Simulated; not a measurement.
CH2BBrF2 at its PBE0-D4/def2-TZVP geometry, where that method's forces vanish. Total charge 0; spin multiplicity 1. The bonds changed during the relaxation, so this is another structure than the one it started from.

```csv
atom,x (Å),y (Å),z (Å)
B1,-0.6450,0.3220,0.4264
C2,0.6044,-0.4604,-0.0425
F3,0.5935,-1.6562,-0.5347
F4,1.8294,-0.0980,0.1583
Br5,-0.2964,0.9492,-1.6060
H6,-1.6573,-0.3030,0.4548
H7,-0.4285,1.2464,1.1437
```

(1) For each bond, give half the difference of the two atoms' forces along it (eV/Å; positive pushes the atoms apart) under PBE-D4, r2SCAN-D4, B3LYP-D4, ωB97M-V in def2-TZVPP. (Estimate.)

## Answers

(1) Computed: 
```json
{"bond": "B1–C2", "length (Å)": "1.547", "PBE-D4": "-0.41", "r2SCAN-D4": "-0.17", "B3LYP-D4": "-0.11", "ωB97M-V": "0.02"}
{"bond": "B1–Br5", "length (Å)": "2.155", "PBE-D4": "0.15", "r2SCAN-D4": "0.18", "B3LYP-D4": "0.42", "ωB97M-V": "0.12"}
{"bond": "B1–H6", "length (Å)": "1.190", "PBE-D4": "0.06", "r2SCAN-D4": "-0.05", "B3LYP-D4": "-0.14", "ωB97M-V": "-0.14"}
{"bond": "B1–H7", "length (Å)": "1.190", "PBE-D4": "0.06", "r2SCAN-D4": "-0.05", "B3LYP-D4": "-0.14", "ωB97M-V": "-0.14"}
{"bond": "C2–F3", "length (Å)": "1.293", "PBE-D4": "0.76", "r2SCAN-D4": "0.34", "B3LYP-D4": "0.33", "ωB97M-V": "0.14"}
{"bond": "C2–F4", "length (Å)": "1.293", "PBE-D4": "0.76", "r2SCAN-D4": "0.34", "B3LYP-D4": "0.33", "ωB97M-V": "0.14"}
{"bond": "C2–Br5", "length (Å)": "2.290", "PBE-D4": "-0.02", "r2SCAN-D4": "0.09", "B3LYP-D4": "0.21", "ωB97M-V": "0.05"}
```

B3LYP here is the variant with VWN-RPA as its local correlation; programs differ in this.

Wall times of runs on this molecule (7 atoms): PBE-D4/def2-TZVPP single point, 3.3 s; PBE0-D4/def2-TZVPP single point, 4.4 s; B3LYP-D4/def2-TZVPP single point, 6.6 s; B97M-V/def2-TZVPP single point, 9 s; PBE0-D4/def2-TZVP relaxation, 55 s; PBE0-D4/def2-TZVP vibrational analysis, 2.7 min. They ran on 4 threads of Intel Xeon at 2.5 GHz. The hosts were shared, so the times are rough. The program was a development build.
